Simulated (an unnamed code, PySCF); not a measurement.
Ga(OH)2(SMe) (CH5GaO2S), SMILES C[S][Ga]([OH])[OH]. Atoms are numbered in the order given.

```xyz
10

Ga     0.1314     0.5312     0.2377
O      1.0837     2.0419     0.1466
H      1.0563     2.5937     0.9384
O     -0.8142     0.0598     1.6912
H     -0.7810     0.6755     2.4336
S      0.0676    -0.8535    -1.4545
C     -1.0394    -2.1566    -0.7455
H     -1.3553    -1.9042     0.2742
H     -0.4923    -3.1091    -0.7352
H     -1.9231    -2.2500    -1.3911
```
Charge 0, spin multiplicity 1.

The structure is a stationary point at B3LYP-D3(BJ)/def2-SVP. The structure was generated by enumeration; whether it is a known compound was not checked. The values are those of a single conformer.

Two levels are set side by side: PBE-D3(BJ)/def2-SVP (unnamed code) and B3LYP-D3(BJ)/def2-SVP (unnamed code). Each level has its own optimised geometry; the coordinates shown are those of the second. Frequencies come from the Hessian of PySCF at each geometry. Differences are taken from unrounded values.

```json
[
 {"quantity": "mean bond length (Å)", "B3LYP-D3(BJ)": "1.428", "PBE-D3(BJ)": "1.436", "PBE-D3(BJ) minus B3LYP-D3(BJ)": "0.008"},
 {"quantity": "bond Ga1–O2 (Å)", "B3LYP-D3(BJ)": "1.788", "PBE-D3(BJ)": "1.802", "PBE-D3(BJ) minus B3LYP-D3(BJ)": "0.014"},
 {"quantity": "bond Ga1–O4 (Å)", "B3LYP-D3(BJ)": "1.797", "PBE-D3(BJ)": "1.811", "PBE-D3(BJ) minus B3LYP-D3(BJ)": "0.014"},
 {"quantity": "bond Ga1–S6 (Å)", "B3LYP-D3(BJ)": "2.187", "PBE-D3(BJ)": "2.192", "PBE-D3(BJ) minus B3LYP-D3(BJ)": "0.004"},
 {"quantity": "bond S6–C7 (Å)", "B3LYP-D3(BJ)": "1.851", "PBE-D3(BJ)": "1.850", "PBE-D3(BJ) minus B3LYP-D3(BJ)": "-0.001"},
 {"quantity": "bond O2–H3 (Å)", "B3LYP-D3(BJ)": "0.965", "PBE-D3(BJ)": "0.975", "PBE-D3(BJ) minus B3LYP-D3(BJ)": "0.009"},
 {"quantity": "bond O4–H5 (Å)", "B3LYP-D3(BJ)": "0.965", "PBE-D3(BJ)": "0.974", "PBE-D3(BJ) minus B3LYP-D3(BJ)": "0.009"},
 {"quantity": "bond C7–H8 (Å)", "B3LYP-D3(BJ)": "1.097", "PBE-D3(BJ)": "1.105", "PBE-D3(BJ) minus B3LYP-D3(BJ)": "0.008"},
 {"quantity": "bond C7–H9 (Å)", "B3LYP-D3(BJ)": "1.098", "PBE-D3(BJ)": "1.106", "PBE-D3(BJ) minus B3LYP-D3(BJ)": "0.008"},
 {"quantity": "bond C7–H10 (Å)", "B3LYP-D3(BJ)": "1.098", "PBE-D3(BJ)": "1.106", "PBE-D3(BJ) minus B3LYP-D3(BJ)": "0.008"},
 {"quantity": "highest harmonic wavenumber (cm⁻¹)", "B3LYP-D3(BJ)": "3857", "PBE-D3(BJ)": "3744", "PBE-D3(BJ) minus B3LYP-D3(BJ)": "-113"},
 {"quantity": "mean harmonic wavenumber (cm⁻¹)", "B3LYP-D3(BJ)": "1192", "PBE-D3(BJ)": "1161", "PBE-D3(BJ) minus B3LYP-D3(BJ)": "-32"},
 {"quantity": "zero-point energy (kcal/mol)", "B3LYP-D3(BJ)": "40.91", "PBE-D3(BJ)": "39.82", "PBE-D3(BJ) minus B3LYP-D3(BJ)": "-1.09"}
]
```

GGA bonds tend to be longer and softer than those of functionals with exact exchange. Differences between two approximate levels are no errors against the true value.
